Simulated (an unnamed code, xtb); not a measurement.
## C2H10AsB: which of two isomers lies lower

Structure a: `[BH3-][AsH+](C)C`, a singlet. Structure b: `[BH3-][AsH2+]CC`, a singlet. Both are isolated molecules in the gas phase, relaxed with PBE0-D4/def2-SVP; the shapes shown needn't be the lowest conformers.

a (Å):

```xyz
14

C    -3.0551   -0.7392    0.0740
C    -0.2307    0.2914   -0.3725
As   -1.2227   -1.3428   -0.0738
B    -0.9014   -2.8110   -1.4301
H    -1.2609   -2.2764   -2.4721
H     0.2976   -3.0365   -1.3704
H    -1.6149   -3.7340   -1.0684
H    -0.8873   -1.6352    1.3729
H    -3.6845   -1.5876    0.3758
H    -3.3841   -0.3957   -0.9167
H    -3.1547    0.0760    0.8032
H    -0.4785    0.6645   -1.3761
H    -0.4729    1.0546    0.3792
H     0.8438    0.0647   -0.3401
```

b (Å):

```yaml
atoms:
  - { symbol: C, position_ang: [-1.7052, -2.2086, -0.1109] }
  - { symbol: C, position_ang: [-3.1731, -1.8144, -0.0767] }
  - { symbol: As, position_ang: [-0.6506, -1.2237, 1.1992] }
  - { symbol: B, position_ang: [-0.6603, 0.8025, 1.0134] }
  - { symbol: H, position_ang: [0.0673, 1.2065, 1.9046] }
  - { symbol: H, position_ang: [-1.8400, 1.0902, 1.1487] }
  - { symbol: H, position_ang: [-0.2262, 0.9634, -0.1181] }
  - { symbol: H, position_ang: [-1.1436, -1.8177, 2.5001] }
  - { symbol: H, position_ang: [0.6842, -1.9274, 1.1140] }
  - { symbol: H, position_ang: [-1.2527, -1.9705, -1.0867] }
  - { symbol: H, position_ang: [-1.5628, -3.2853, 0.0654] }
  - { symbol: H, position_ang: [-3.6398, -2.0649, 0.8888] }
  - { symbol: H, position_ang: [-3.7327, -2.3453, -0.8618] }
  - { symbol: H, position_ang: [-3.3040, -0.7345, -0.2411] }
```

Energies in hartree; the thermal terms are from GFN2-xTB frequencies at re-optimised GFN2-xTB minima (ideal gas, soft modes damped towards free rotors, one conformer each, 298.15 K, 1 atm) and include the zero-point energy:

```
                               a            b
E, CCSD(T)/def2-SVP  −2340.786980  −2340.778904
    E, MP2/def2-SVP  −2340.710016  −2340.700613
  E, MP2/def2-TZVPP  −2341.236960  −2341.221976
  zero-point energy      0.107960      0.108030
       H(298 K) − E      0.117231      0.116792
       G(298 K) − E      0.075619      0.076090
```

Question: Correct the CCSD(T) difference for the basis set by the MP2 change, then work out ΔE, ΔE₀, ΔH and ΔG for a → b in kJ/mol (1 Eh = 2625.50 kJ/mol) and the equilibrium ratio [b]/[a].

Answer: 1. Differences b − a: CCSD(T) +0.008076, MP2 in the small set +0.009403, MP2 in the large set +0.014984 Eh.
2. ΔE = +0.008076 + (+0.014984 − (+0.009403)) = +0.013657 Eh = +35.86 kJ/mol.
3. ΔE₀ = ΔE + ΔZPE = +0.013657 + (+0.000070) Eh = +36.04 kJ/mol.
4. ΔH = ΔE + (−0.000439) Eh = +34.70 kJ/mol.
5. ΔG = ΔE + (+0.000471) Eh = +37.09 kJ/mol, so ΔS = (ΔH − ΔG)/T = −8.0 J/(mol K).
6. kT = 0.9442 mEh, so K = [b]/[a] = exp(−ΔG/kT) = exp(−14.96) ≈ 3.2 × 10^−7.

Structure a is favoured at this temperature. An error of 4 kJ/mol in ΔG would change K by a factor of 5. The basis-set step is large, which makes the value less sure. GFN2-xTB found them nearly level. Mirror images and further conformers aren't counted.

As drawn, b has 1 C–C, 1 As–H in place of 1 C–As, 1 C–H.

Other levels gave ΔE = +1.6 (GFN2-xTB); +42.3 (HF/STO-3G, GFN2-xTB geometries); +30.1 (r2SCAN-D4/def2-SVP, GFN2-xTB geometries); +27.1 (PBE0-D4/def2-SVP); +26.1 (HF/def2-SVP); +24.7 (MP2/def2-SVP); +21.2 (CCSD(T)/def2-SVP) kJ/mol. The correlated steps freeze 12 core orbitals; the filled d shell of As is correlated, in a basis made for valence electrons. Programs: unnamed code, xtb 6.7.1.

Wall-clock times with 14 atoms in the input: unnamed code (10 runs), 0.2 to 26 s each. They ran on 2 threads of Arm Neoverse V2. Each time covers all that its run computed. The hosts were shared with other jobs. The unnamed code was a development build.
